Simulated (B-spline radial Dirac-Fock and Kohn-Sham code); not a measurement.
# Auger parameter of rutherfordium: the L3 level and its strongest L3-MM line

These are calculated numbers from an atomic code on a B-spline grid; the model is multi-electron Dirac-Fock with separately optimised hole states, Breit and Lamb-shift corrections added in first order. The modified Auger parameter α′ is the binding energy plus the kinetic energy of the Auger electron; it does not depend on the energy zero. For free ions it tends to fall with charge, since less charge screens the final holes.

```csv
species,configuration,binding 2p3/2 (eV),Auger line,kinetic (eV),α′ (eV)
Rf,[Rn] 5f14 6d2 7s2,22876.1,M4M5 J=4,12398.3,35274.4
Rf,[Rn] 5f14 6d3 7s1,22874.7,M4M5 J=4,12400.3,35275.1
Rf⁺,[Rn] 5f14 6d1 7s2,22885.8,M4M5 J=4,12386.8,35272.6
Rf²⁺,[Rn] 5f14 7s2,22897.2,M4M5 J=4,12374.1,35271.3
Rf³⁺,[Rn] 5f14 7s1,22907.2,M4M5 J=4,12363.2,35270.4
Rf⁴⁺,[Rn] 5f14,22917.9,M4M5 J=4,12351.7,35269.6
Rf⁵⁺,[Rn] 5f13,22940.0,M4M5 J=4,12327.1,35267.2
Rf⁶⁺,[Rn] 5f12,22963.5,M4M5 J=4,12301.2,35264.8
Rf⁷⁺,[Rn] 5f11,22988.3,M4M5 J=4,12274.1,35262.4
```

Timing: 4 of the runs behind this took 40 to 79 s of wall time each, on one thread of various Arm Neoverse and Intel Xeon processors. The hosts were shared with other jobs, which can slow a run.
